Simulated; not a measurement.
Consider the ligand exchange at a B–N bond: `O=C=NB(Cl)Cl` + CH₃OH → `COB(Cl)Cl` + `N=C=O`.

Program: an electronic-structure code. Geometries: PBE0-D4/def2-TZVP. ΔE: electronic, gas phase. CCSD(T)/CBS is the MP2 limit (def2-TZVPP, def2-QZVPP) plus CCSD(T) − MP2 in def2-TZVPP, frozen cores. This one scheme is used for every species. Functionals use def2-TZVPP. B3LYP here is the variant with VWN-RPA as its local correlation; programs differ in this. HSE06 is defined as in plane-wave codes. One conformer a species, not always the lowest.

```tsv
level	ΔE (kcal/mol)	difference from CCSD(T)/CBS
LDA (SPW92)	-10.5	-0.6
PBE-D4	-8.9	1.0
r2SCAN-D4	-9.7	0.2
B97M-V	-9.5	0.4
PBE0-D4	-8.8	1.1
B3LYP-D4	-9.2	0.7
r2SCAN0-D4	-9.5	0.4
HSE06-D4	-8.7	1.2
BHLYP-D4	-9.4	0.5
CAM-B3LYP-D4	-10.1	-0.2
ωB97X-V	-10.1	-0.2
B2PLYP	-9.4	0.5
PBE-QIDH	-9.1	0.8
PBE	-8.8	1.1
revPBE	-8.0	1.9
BLYP	-9.0	0.9
r2SCAN	-9.7	0.2
PBE0	-8.7	1.2
B3LYP	-9.1	0.8
r2SCANh	-9.6	0.3
r2SCAN0	-9.5	0.4
HSE06	-8.7	1.2
BHLYP	-9.3	0.6
CAM-B3LYP	-10.1	-0.2
LC-ωPBE	-9.8	0.1
RPA@PBE/def2-TZVPP	-10.0	-0.1
HF/def2-SVP	-8.5	1.4
MP2/def2-SVP	-9.8	0.1
CCSD/def2-SVP	-10.1	-0.2
CCSD(T)/def2-SVP	-10.3	-0.4
HF/def2-TZVPP	-9.0	0.9
MP2/def2-TZVPP	-9.1	0.8
SCS-MP2/def2-TZVPP	-9.2	0.7
CCSD/def2-TZVPP	-9.8	0.1
CCSD(T)/def2-TZVPP	-9.9	0.0
HF/def2-QZVPP	-9.1	0.8
MP2/def2-QZVPP	-9.2	0.7
SCS-MP2/def2-QZVPP	-9.3	0.6
MP2/CBS(def2)	-9.1	0.8
CCSD/CBS(def2)	-9.8	0.1
CCSD(T)/CBS	-9.9	0
```

Largest T1 diagnostic among the species: 0.018.

Leaving LDA and LC-ωPBE aside and taking each functional with its dispersion term where it has one, the values, not all of them listed here, spread over 1.7 kcal/mol, from CAM-B3LYP-D4 to revPBE-D4. LDA lies −1.7 kcal/mol from PBE without D4.

CCSD(T)/CBS has its own doubt, a few kJ/mol and more with outer-core shells, so smaller differences from it don't rank the levels.

Wall times of runs on species here (4 to 8 atoms): revPBE-D4/def2-TZVPP single point (4 runs), 1 to 2.8 s each on 2 to 4 threads; CAM-B3LYP-D4/def2-TZVPP single point (4 runs), 1.2 to 5 s each on 2 to 4 threads; HSE06-D4/def2-TZVPP single point, 4.7 s on 2 threads; CCSD(T)/def2-QZVPP single point (2 runs), 28 to 87 s each on 2 threads. The processor was Arm Neoverse V2 (where recorded). Some hosts were shared with other jobs. The program was a development build.
